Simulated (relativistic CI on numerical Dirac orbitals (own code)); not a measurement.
Calculated levels, Bh⁴⁶⁺

These numbers are calculated, not measured: Dirac-Coulomb-Breit CI, orbitals from a KLI potential per configuration, model QED, unscaled Slater integrals (own radial code, finite nucleus).

CI space (outside the closed core [Kr]): 4d10.4f14.5s, 4d10.4f14.5p, 4d10.4f14.5d, 4d10.4f13.5s2, 4d10.4f14.5f, 4d10.4f14.5g, 4d10.4f13.5s.5p, 4d10.4f14.6s, 4d10.4f13.5s.5d, 4d9.4f14.5s2, 4d10.4f14.6p, 4d10.4f13.5s.5f, 4d10.4f14.6d, 4d9.4f14.5s.5p, 4d10.4f13.5s.6s, 4d10.4f14.6f, 4d10.4f13.5s.5g. Double excitations out of closed p, d and f shells are left out; levels of such configurations are missing from the list, as are those of other unlisted configurations, and high levels can miss mixing partners.

The lowest level is 4d10.4f14.5s 2S_1/2, with 100 % of that term; Hund's rules for 4d10.4f14.5s give 2S with J = 1/2, in agreement.

```tsv
No.	Configuration	Term	J	E (10³ cm⁻¹)	%	Lifetime (s)	jj configuration (%)
1	4d10.4f14.5s	2S	1/2	0.0	100		5s (100)
2	4d10.4f14.5p	2P°	1/2	821.6	100	1.33e-11	5p1/2 (100)
3	4d10.4f14.5p	2P°	3/2	2473.6	100	4.87e-13	5p3/2 (100)
4	4d10.4f13.5s2	2F°	7/2	2753.8	100	1.36e-03	4f7/2^7 (100)
5	4d10.4f13.5s2	2F°	5/2	2986.8	100	5.14e-06	4f5/2^5 4f7/2^8 (100)
6	4d10.4f13.5s.5p	4D	7/2	3482.8	31	2.27e-09	4f7/2^7 5s 5p1/2 (100)
7	4d10.4f13.5s.5p	2G	9/2	3543.1	41	2.53e-11	4f7/2^7 5s 5p1/2 (100)
8	4d10.4f13.5s.5p	2G	7/2	3544.4	33	2.65e-11	4f7/2^7 5s 5p1/2 (100)
9	4d10.4f13.5s.5p	2D	5/2	3546.4	39	2.50e-11	4f7/2^7 5s 5p1/2 (100)
10	4d10.4f13.5s.5p	4G	5/2	3717.8	55	9.67e-10	4f5/2^5 4f7/2^8 5s 5p1/2 (100)
11	4d10.4f14.5d	2D	3/2	3719.9	97	2.82e-13	5d3/2 (97)
12	4d10.4f13.5s.5p	2G	7/2	3778.0	42	2.51e-11	4f5/2^5 4f7/2^8 5s 5p1/2 (100)
13	4d10.4f13.5s.5p	2D	5/2	3782.2	29	2.61e-11	4f5/2^5 4f7/2^8 5s 5p1/2 (100)
14	4d10.4f13.5s.5p	4F	3/2	3787.2	45	6.04e-12	4f5/2^5 4f7/2^8 5s 5p1/2 (97)
15	4d10.4f14.5d	2D	5/2	4014.0	100	1.24e-12	5d5/2 (100)
16	4d10.4f13.5s.5p	4G	11/2	5146.3	100	1.91e-08	4f7/2^7 5s 5p3/2 (100)
17	4d10.4f13.5s.5p	2D	3/2	5162.6	73	1.68e-09	4f7/2^7 5s 5p3/2 (100)
18	4d10.4f13.5s.5p	4D	5/2	5167.7	38	3.52e-11	4f7/2^7 5s 5p3/2 (100)
19	4d10.4f13.5s.5p	2F	7/2	5175.8	34	3.32e-11	4f7/2^7 5s 5p3/2 (100)
20	4d10.4f13.5s.5p	4F	9/2	5177.0	56	5.04e-11	4f7/2^7 5s 5p3/2 (100)
21	4d10.4f13.5s.5p	2D	5/2	5264.2	69	3.49e-13	4f7/2^7 5s 5p3/2 (99)
22	4d10.4f13.5s.5p	2G	9/2	5272.0	72	3.17e-13	4f7/2^7 5s 5p3/2 (99)
23	4d10.4f13.5s.5p	2F	7/2	5294.7	68	3.04e-13	4f7/2^7 5s 5p3/2 (100)
24	4d10.4f13.5s.5p	4D	1/2	5366.9	100	1.91e-08	4f5/2^5 4f7/2^8 5s 5p3/2 (100)
25	4d10.4f13.5s.5p	4D	3/2	5384.8	62	2.48e-11	4f5/2^5 4f7/2^8 5s 5p3/2 (100)
26	4d10.4f13.5s.5p	2G	9/2	5394.4	60	8.46e-11	4f5/2^5 4f7/2^8 5s 5p3/2 (100)
27	4d10.4f13.5s.5p	4F	5/2	5405.7	49	1.21e-10	4f5/2^5 4f7/2^8 5s 5p3/2 (99)
28	4d10.4f13.5s.5p	4F	7/2	5410.3	32	2.27e-11	4f5/2^5 4f7/2^8 5s 5p3/2 (100)
29	4d10.4f13.5s.5p	2D	3/2	5494.0	72	3.42e-13	4f5/2^5 4f7/2^8 5s 5p3/2 (100)
30	4d10.4f13.5s.5p	2G	7/2	5508.0	69	3.18e-13	4f5/2^5 4f7/2^8 5s 5p3/2 (100)
31	4d10.4f13.5s.5p	2F	5/2	5526.3	70	3.03e-13	4f5/2^5 4f7/2^8 5s 5p3/2 (99)
32	4d10.4f14.5f	2F°	5/2	5528.6	100	7.35e-13	5f5/2 (100)
33	4d10.4f14.5f	2F°	7/2	5609.0	100	1.01e-12	5f7/2 (100)
34	4d10.4f13.5s.5d	4P°	5/2	6420.2	61	3.09e-13	4f7/2^7 5s 5d3/2 (98)
35	4d10.4f13.5s.5d	2H°	9/2	6450.6	50	2.61e-13	4f7/2^7 5s 5d3/2 (100)
36	4d10.4f13.5s.5d	2P°	3/2	6454.3	42	3.16e-13	4f7/2^7 5s 5d3/2 (98)
37	4d10.4f13.5s.5d	4F°	7/2	6460.7	39	2.72e-13	4f7/2^7 5s 5d3/2 (99)
38	4d10.4f13.5s.5d	2H°	11/2	6467.4	46	2.73e-13	4f7/2^7 5s 5d3/2 (99)
39	4d10.4f13.5s.5d	2F°	5/2	6483.2	33	2.87e-13	4f7/2^7 5s 5d3/2 (98)
40	4d10.4f13.5s.5d	2G°	9/2	6490.7	30	2.71e-13	4f7/2^7 5s 5d3/2 (98)
41	4d10.4f13.5s.5d	2G°	7/2	6494.7	40	2.73e-13	4f7/2^7 5s 5d3/2 (98)
42	4d10.4f14.6s	2S	1/2	6554.5	100	1.10e-13	6s (100)
43	4d10.4f13.5s.5d	4H°	7/2	6674.8	84	2.62e-13	4f5/2^5 4f7/2^8 5s 5d3/2 (99)
44	4d9.4f14.5s2	2D	5/2	6678.5	99	1.81e-13	4d5/2^5 (99)
45	4d10.4f13.5s.5d	2D°	3/2	6684.9	23	2.30e-13	4f5/2^5 4f7/2^8 5s 5d3/2 (93)
```

Energies count from the lowest computed level; ° marks odd parity; lifetimes are radiative, by E1, M1, E2, M2, E3 decay to levels of this space only. Filled j subshells are mostly left out of the jj labels.

The mean weight of the leading LS term, summed over parents, in these 45 levels is 64 %, and that of the leading jj configuration (from the same eigenvectors) 99 %, so jj coupling describes them better and the LS labels are nominal.

At this charge energies of transitions that change n are usually good to better than 1 %, and those within a shell (Δn = 0) to a few per cent.

LS names give the leading component of a level, which can be under half, so a name can repeat, a term be missing and a line seem to break the LS rules.

Timing: the calculation behind this needed 0.95 s of wall time on one thread of Intel Xeon 6975P-C (Granite Rapids). The host was shared with other jobs.
